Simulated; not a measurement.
System: NiH, net charge 0, doublet state. The spin state was set by rule; other spins were not relaxed. 
Coordinates optimised at B3LYP-D3(BJ)/def2-TZVP:
```
Ni
H 1 1.4743
```
Charge 0, spin multiplicity 2.

Quantity: vertical electron affinity (to the triplet state of charge -1; a negative value means that the extra electron is unbound and the number depends on the basis; each state is the SCF solution reached for its spin; the UHF <S^2> is 2.11 for the triplet (pure: 2.00); for the triplet the Hartree-Fock reference is unstable and T1 is 0.055; for the doublet the Hartree-Fock reference is unstable and T1 is 0.045), in eV. Correlated levels leave the core frozen unless marked. Open shells are spin-unrestricted. No spin-orbit coupling. Frozen are the shells of the preceding noble gas and the d and f shells that filled before the atom's block. Non-relativistic. Anions need diffuse functions: def2-D sets add few. 

```tsv
level	program	vertical electron affinity (eV)
SVWN5/def2-TZVPD	unnamed code	[?]
PBE/def2-TZVPD	unnamed code	0.29
r2SCAN/def2-TZVPD	unnamed code	0.42
B3LYP/def2-TZVPD	unnamed code	0.30
PBE0/def2-TZVPD	unnamed code	[?]
BHLYP/def2-TZVPD	unnamed code	0.15
CAM-B3LYP/def2-TZVPD	unnamed code	0.29
wB97M-V/def2-TZVPD	unnamed code	0.15
wB97X-V/def2-TZVPD	unnamed code	[?]
wB97X/def2-TZVPD	unnamed code	0.18
CCSD/def2-SVPD	unnamed code	0.18
CCSD/def2-TZVPPD	unnamed code	[?]
```

**Question.** Some entries are withheld; supply them.

**Answer.** 
- SVWN5/def2-TZVPD, vertical electron affinity (eV): 0.34
- PBE0/def2-TZVPD, vertical electron affinity (eV): 0.27
- wB97X-V/def2-TZVPD, vertical electron affinity (eV): 0.16
- CCSD/def2-TZVPPD, vertical electron affinity (eV): 0.44
